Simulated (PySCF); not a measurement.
C3H7B (SMILES C=CBC), singlet, at a GFN2-xTB geometry, with bond 11-8 at 2.4 times its length. Base run: PySCF with CASSCF(4,3)/6-31G*.

Here is a job for PySCF.
```python
from pyscf import gto, scf, mcscf
import numpy

mol = gto.M(
    atom='''
B    -0.675863   -0.030761    0.711517
H    -1.671763   -0.304609    1.270915
C     0.118320    1.248228    1.164171
H     1.021129    1.451361    0.594754
H     0.405729    1.156786    2.211650
H    -0.518297    2.131414    1.114882
C    -0.190488   -0.948174   -0.439796
C     0.559028   -0.556882   -1.469038
H    -0.520399   -1.983382   -0.443544
H     0.838222   -1.217773   -2.276337
H     1.385837    1.885974   -1.691972
''',
    basis='6-31g*',
    charge=0,
    spin=0,
    verbose=4,
)

mf = scf.RHF(mol)
mf.kernel()
mc = mcscf.CASSCF(mf, 3, 4)
mc.fix_spin_(ss=0.0)
mc.kernel()
occ = numpy.linalg.eigvalsh(mc.fcisolver.make_rdm1(mc.ci, mc.ncas, mc.nelecas))[::-1]
ss = mc.fcisolver.spin_square(mc.ci, mc.ncas, mc.nelecas)[0]
print('natural occupations', occ.round(4), ' <S^2>', round(ss, 4))
```

The base run was repeated with changes; each row names its change, and settings that it needs were set with it.

```json
[
 {"change": "base", "ΔE vs base (kcal/mol)": "0.000", "natural occupations": "2.00 1.47 0.53", "<S^2> of the state": "0.00", "core-seconds (rough)": "10", "outcome": "converged"},
 {"change": "correction = SC-NEVPT2", "ΔE vs base (kcal/mol)": "-274.1", "natural occupations": "2.00 1.47 0.53", "<S^2> of the state": "0.00", "core-seconds (rough)": "20", "outcome": "converged"},
 {"change": "active space = 10 electrons, 8 orbitals", "ΔE vs base (kcal/mol)": "-38.67", "natural occupations": "2.00 2.00 1.98 1.91 1.48 0.52 0.09 0.02", "<S^2> of the state": "0.00", "core-seconds (rough)": "50", "outcome": "converged"},
 {"change": "orbitals = fixed (CASCI); correction = SC-NEVPT2", "ΔE vs base (kcal/mol)": "-272.7", "natural occupations": "2.00 1.55 0.45", "<S^2> of the state": "0.00", "core-seconds (rough)": "2", "outcome": "converged"},
 {"change": "fix_spin_ = off", "ΔE vs base (kcal/mol)": "0.000", "natural occupations": "2.00 1.47 0.53", "<S^2> of the state": "0.00", "core-seconds (rough)": "10", "outcome": "converged"},
 {"change": "solver = newton", "ΔE vs base (kcal/mol)": "0.000", "natural occupations": "2.00 1.47 0.53", "<S^2> of the state": "0.00", "core-seconds (rough)": "7", "outcome": "converged"},
 {"change": "active space = 4 electrons, 4 orbitals", "ΔE vs base (kcal/mol)": "-19.47", "natural occupations": "1.90 1.47 0.53 0.10", "<S^2> of the state": "0.00", "core-seconds (rough)": "4", "outcome": "converged"},
 {"change": "state_average = 2 states", "ΔE vs base (kcal/mol)": "6.76", "natural occupations": "-", "<S^2> of the state": "-", "core-seconds (rough)": "3", "outcome": "converged"},
 {"change": "active space = 4 electrons, 6 orbitals", "ΔE vs base (kcal/mol)": "-23.59", "natural occupations": "1.90 1.48 0.52 0.10 0.00 0.00", "<S^2> of the state": "0.00", "core-seconds (rough)": "6", "outcome": "converged"},
 {"change": "conv_tol = 1e-5", "ΔE vs base (kcal/mol)": "0.091", "natural occupations": "2.00 1.47 0.53", "<S^2> of the state": "0.00", "core-seconds (rough)": "6", "outcome": "converged"},
 {"change": "active space = 6 electrons, 4 orbitals", "ΔE vs base (kcal/mol)": "-", "natural occupations": "-", "<S^2> of the state": "-", "core-seconds (rough)": "-", "outcome": "not converged"}
]
```

Active orbitals are taken around the Fermi level unless the row says otherwise; CASSCF can end in different local minima, and two programs can end on different orbitals. State-averaged rows give the lowest state.
